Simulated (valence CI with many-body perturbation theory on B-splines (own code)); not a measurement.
**Level structure of Ra XXXVIII**

Calculated by configuration interaction combined with many-body perturbation theory (CI+MBPT): five valence electrons over a frozen Dirac-Fock core [Kr] 4d10, radial functions for each j: 7 s, 7 p, 7 d, 7 f, 4 g, 2 h, with the one-electron correlation potential Σ1 (screened to all orders), the two-electron term Σ2, the three-electron term Σ3, Breit, model QED; selected single and double excitations, second order for the rest (own B-spline code, finite nucleus).

No measured spectrum was set against this ion. As an estimate, large intervals hold to a few tenths of a per cent, small ones and those within an open d or f shell to about a per cent. Core correlation moves these levels by up to 8000 cm⁻¹, and in measured spectra 5 to 20 % of such shifts remained as error; rates that hang on mixing are uncertain with them. Among the levels kept, up to 630 cm⁻¹ of a level comes from second order outside the variational space, and about a tenth of that is noise between levels of different J, which matters for small intervals. Only levels of the ground parity were solved; by the run's estimate the other parity begins above the list, which can be wrong where configurations are misplaced.

Levels 1 to 45 of 51, with energies above the lowest level, (4f5/2^5) J=5/2. "Leading %" is the weight of the configuration and term that name the level; weights of strongly mixed levels are sums over their largest components and can fall short. In the jj column 3d3/2^4 stands for four electrons in 3d with j = 3/2. Lifetimes count E1, E2, E3, M1 and M2 decay at the calculated energies, and are blank where another channel may lead or the interval is too uncertain; long ones can be off by a factor of two.

| No. | Configuration | Term | J | E (cm⁻¹) | Leading % | Leading jj | Lifetime |
| --- | --- | --- | --- | --- | --- | --- | --- |
| 1 | 4f⁵ | ⁴G° | 5/2 | 0.0 | 36 | 4f5/2^5 (87 %) |  |
| 2 | 4f⁵ | ⁶H° | 7/2 | 55309 | 55 | 4f5/2^4 4f7/2 (88 %) | 121 μs |
| 3 | 4f⁵ | ⁶H° | 5/2 | 67061 | 30 | 4f5/2^4 4f7/2 (81 %) | 130 μs |
| 4 | 4f⁵ | ⁶F° | 3/2 | 72413 | 42 | 4f5/2^4 4f7/2 (92 %) | 228 μs |
| 5 | 4f⁵ | ⁶F° | 1/2 | 81015 | 55 | 4f5/2^4 4f7/2 (80 %) | 20.9 ms |
| 6 | 4f⁵ | ⁶H° | 9/2 | 86380 | 53 | 4f5/2^4 4f7/2 (63 %) | 607 μs |
| 7 | 4f⁵ | ²L° | 15/2 | 95331 | 24 | 4f5/2^4 4f7/2 (94 %) |  |
| 8 | 4f⁵ | ⁶H° | 11/2 | 100560 | 32 | 4f5/2^4 4f7/2 (71 %) | 8.37 ms |
| 9 | 4f⁵ | ⁶F° | 7/2 | 104370 | 38 | 4f5/2^4 4f7/2 (56 %) | 307 μs |
| 10 | 4f⁵ | ⁴I° | 13/2 | 106730 | 25 | 4f5/2^4 4f7/2 (77 %) | 37.8 ms |
| 11 | 4f⁵ | ⁶F° | 9/2 | 123510 | 26 | 4f5/2^4 4f7/2 (61 %) | 810 μs |
| 12 | 4f⁵ | ⁶F° | 5/2 | 136850 | 41 | 4f5/2^3 4f7/2^2 (57 %) | 86.1 μs |
| 13 | 4f⁵ | ⁴G° | 11/2 | 142100 | 28 | 4f5/2^4 4f7/2 (51 %) | 637 μs |
| 14 | 4f⁵ | ⁴I° | 9/2 | 148180 | 36 | 4f5/2^3 4f7/2^2 (76 %) | 52.7 μs |
| 15 | 4f⁵ | ⁶H° | 5/2 | 149050 | 20 | 4f5/2^3 4f7/2^2 (70 %) | 47.7 μs |
| 16 | 4f⁵ | ⁴M° | 15/2 | 152100 | 33 | 4f5/2^3 4f7/2^2 (90 %) | 137 μs |
| 17 | 4f⁵ | ⁴F° | 3/2 | 153630 | 51 | 4f5/2^3 4f7/2^2 (86 %) | 64.8 μs |
| 18 | 4f⁵ | ⁴K° | 11/2 | 155780 | 36 | 4f5/2^3 4f7/2^2 (67 %) | 106 μs |
| 19 | 4f⁵ | ⁶H° | 13/2 | 157530 | 39 | 4f5/2^3 4f7/2^2 (72 %) | 143 μs |
| 20 | 4f⁵ | ⁶P° | 3/2 | 162070 | 34 | 4f5/2^4 4f7/2 (61 %) | 360 μs |
| 21 | 4f⁵ | ²P° | 1/2 | 164670 | 61 | 4f5/2^3 4f7/2^2 (78 %) | 62.3 μs |
| 22 | 4f⁵ | ⁴M° | 17/2 | 168770 | 56 | 4f5/2^3 4f7/2^2 (98 %) | 143 μs |
| 23 | 4f⁵ | ⁴H° | 7/2 | 169770 | 36 | 4f5/2^3 4f7/2^2 (72 %) | 83.5 μs |
| 24 | 4f⁵ | ⁴G° | 7/2 | 176030 | 35 | 4f5/2^3 4f7/2^2 (69 %) | 67.6 μs |
| 25 | 4f⁵ | ⁴I° | 9/2 | 185130 | 28 | 4f5/2^3 4f7/2^2 (54 %) | 104 μs |
| 26 | 4f⁵ | ⁴L° | 15/2 | 186550 | 52 | 4f5/2^3 4f7/2^2 (91 %) | 212 μs |
| 27 | 4f⁵ | ⁴G° | 9/2 | 186830 | 31 | 4f5/2^3 4f7/2^2 (87 %) | 179 μs |
| 28 | 4f⁵ | ⁴M° | 19/2 | 189140 | 40 | 4f5/2^3 4f7/2^2 (88 %) | 6.01 ms |
| 29 | 4f⁵ | ²D° | 5/2 | 192340 | 25 | 4f5/2^3 4f7/2^2 (48 %) | 74.6 μs |
| 30 | 4f⁵ | ⁴H° | 11/2 | 192950 | 26 | 4f5/2^3 4f7/2^2 (80 %) | 225 μs |
| 31 | 4f⁵ | ²N° | 21/2 | 193630 | 45 | 4f5/2^3 4f7/2^2 (94 %) | 975 ms |
| 32 | 4f⁵ | ⁴K° | 13/2 | 196600 | 55 | 4f5/2^3 4f7/2^2 (89 %) | 250 μs |
| 33 | 4f⁵ | ²M° | 17/2 | 196910 | 46 | 4f5/2^3 4f7/2^2 (95 %) | 27.7 ms |
| 34 | 4f⁵ | ⁴P° | 3/2 | 199060 | 31 | 4f5/2^3 4f7/2^2 (64 %) | 141 μs |
| 35 | 4f⁵ | ⁴I° | 13/2 | 200760 | 33 | 4f5/2^3 4f7/2^2 (91 %) | 159 μs |
| 36 | 4f⁵ | ⁴F° | 5/2 | 201870 | 45 | 4f5/2^3 4f7/2^2 (77 %) | 126 μs |
| 37 | 4f⁵ | ⁴D° | 7/2 | 203080 | 31 | 4f5/2^3 4f7/2^2 (64 %) | 165 μs |
| 38 | 4f⁵ | ⁴F° | 9/2 | 209160 | 26 | 4f5/2^3 4f7/2^2 (80 %) | 92.9 μs |
| 39 | 4f⁵ | ²I° | 11/2 | 211150 | 27 | 4f5/2^3 4f7/2^2 (46 %) | 128 μs |
| 40 | 4f⁵ | ²K° | 15/2 | 215350 | 31 | 4f5/2^3 4f7/2^2 (65 %) | 117 μs |
| 41 | 4f⁵ | ⁴G° | 5/2 | 217230 | 34 | 4f5/2^3 4f7/2^2 (81 %) | 57.2 μs |
| 42 | 4f⁵ | ⁴G° | 7/2 | 222230 | 36 | 4f5/2^3 4f7/2^2 (71 %) | 74.9 μs |
| 43 | 4f⁵ | ²H° | 11/2 | 224630 | 41 | 4f5/2^3 4f7/2^2 (65 %) | 73.4 μs |
| 44 | 4f⁵ | ²D° | 3/2 | 226690 | 23 | 4f5/2^3 4f7/2^2 (87 %) | 144 μs |
| 45 | 4f⁵ | ⁴I° | 11/2 | 228290 | 41 | 4f5/2^3 4f7/2^2 (51 %) | 61.2 μs |

Where two levels of one J and parity lie close, their mixing, g and order are uncertain.

The ionisation energy to 4f⁴ ⁵I4 of the next ion comes out as 1592.3 eV (NIST: 1610 ± 80 eV (theoretical)). All 51 levels together are meant to be complete up to 238060 cm⁻¹.

Run time: the calculation behind this took 18 min on one thread of Intel Xeon Platinum 8259CL (Skylake/Cascade Lake). The host was shared with other jobs.
